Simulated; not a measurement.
Reactions of CH8BGeN, SMILES `BC[NH][GeH3]`.

Program: an electronic-structure code. Geometries: PBE0-D4/def2-TZVP. ΔE: electronic, gas phase. CCSD(T)/CBS adds triple-zeta CCSD(T) − MP2 to the extrapolated MP2 energy (def2 sets, frozen cores). DFT in def2-TZVPP. For Br, Ge outer-core shells are correlated without core-valence functions, which leaves a few kJ/mol of doubt a bond. Scalar relativity is left out up to krypton. One conformer a species, not always the lowest. Close contacts that the SMILES don't draw, and that count in the energies: Cl···B 2.33 Å in `B[Si](O)([SiH3])Cl`.

```
                                                                     reaction  ωB97M-V (kcal/mol)
                `BC[NH][GeH3]` + `B1N[SiH2]1` → `BN1B[SiH2]1` + `C[NH][GeH3]`               -21.6
                      `BC[NH][GeH3]` + `COC(O)S` → `BSC(O)OC` + `C[NH][GeH3]`               -26.5
            `BC[NH][GeH3]` + `C[Si](C)(F)S` → `B[Si](C)(C)F` + `SC[NH][GeH3]`                32.2
                    `BC[NH][GeH3]` + dimethylamine → `BN(C)C` + `C[NH][GeH3]`               -39.5
              `BC[NH][GeH3]` + `C[CH2][ZnH]` → `BC[CH2][ZnH]` + `C[NH][GeH3]`                -1.2
          `BC[NH][GeH3]` + `[SiH3]C(Cl)Br` → `Cl[CH]([GeH3])Br` + `BCN[SiH3]`               -10.0
            `BC[NH][GeH3]` + `CC[CH2][ZnH]` → `BC[CH2][ZnH]` + `CC[NH][GeH3]`                -2.6
                      `BC[NH][GeH3]` + `OC1CC1` → `BC1(O)CC1` + `C[NH][GeH3]`                -7.9
`BC[NH][GeH3]` + `O[Si]([SiH3])(S)Cl` → `B[Si](O)([SiH3])Cl` + `SC[NH][GeH3]`                32.1
      `BC[NH][GeH3]` + `CN[SiH2][SiH3]` → `BN(C)[SiH2][SiH3]` + `C[NH][GeH3]`               -37.2
```

Problem. Give the CCSD(T)/CBS values in the same order. (An estimate is asked.)

Solution. The calculation gave: -22.9, -28.1, 30.0, -40.8, -1.9, -10.6, -3.4, -8.8, 31.2, -38.5 kcal/mol.

Largest T1 diagnostic: 0.014, for `B1N[SiH2]1`.

Wall times of runs on species here (7 to 15 atoms): PBE0-D4/def2-TZVPP single point (24 runs), 1.1 to 6 s each on 2 to 4 threads, plus one NVIDIA H100 GPU for one of the runs; CCSD(T)/def2-TZVPP single point (21 runs), 6 s to 18 min each on 2 to 4 threads, plus one NVIDIA H100 GPU for 2 of the runs. They ran on various AMD EPYC, Arm Neoverse and Intel Xeon processors (where recorded). Some hosts and some GPUs were shared, and the program was a development build.
